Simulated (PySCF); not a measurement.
Dipole moment (D) of eight silicon and germanium compounds: PBE beside ωB97X, computed with PySCF for isolated molecules in the bases named; differences from unrounded values. The eight are the first of their class met in an unordered collection, after screening for sound electronic states; none was chosen by its value, except that the dipole had to exceed 0.05 D. Each molecule has one DFT geometry for both levels.

| molecule | basis | ωB97X | PBE | difference |
|---|---|---|---|---|
| CH7ClOSi3, SMILES O[C@H]1[SiH2][Si@@H](Cl)[SiH2]1 | def2-TZVP | 2.29 | 2.06 | -0.23 |
| CH4F2GeO, SMILES C[O][GeH]([F])[F] | def2-TZVP | 1.51 | 1.45 | -0.06 |
| C3H6N2Si, SMILES N1=CC=NC[SiH2]1 | def2-TZVP | 0.54 | 0.60 | 0.05 |
| C₂H₄Cl₂Ge, SMILES [GeH]([Cl])([Cl])[CH]=C | def2-TZVP | 2.80 | 2.63 | -0.16 |
| H7NO2Si2, SMILES N[SiH2]O[SiH2]O | def2-TZVP | 2.06 | 2.14 | 0.08 |
| C₃H₉NSi, SMILES N1[C@H](CC1)[SiH3] | def2-TZVP | 1.82 | 1.78 | -0.04 |
| GeFCl3, SMILES [F][Ge]([Cl])([Cl])[Cl] | def2-TZVP | 0.90 | 0.83 | -0.06 |
| C2H8O2Si, SMILES CO[Si@@H](C)O | def2-TZVP | 0.60 | 0.60 | 0.00 |

PBE lies below ωB97X in 5 and above it in 2 of the eight; the mean signed difference is -0.05 and the largest -0.23 D.
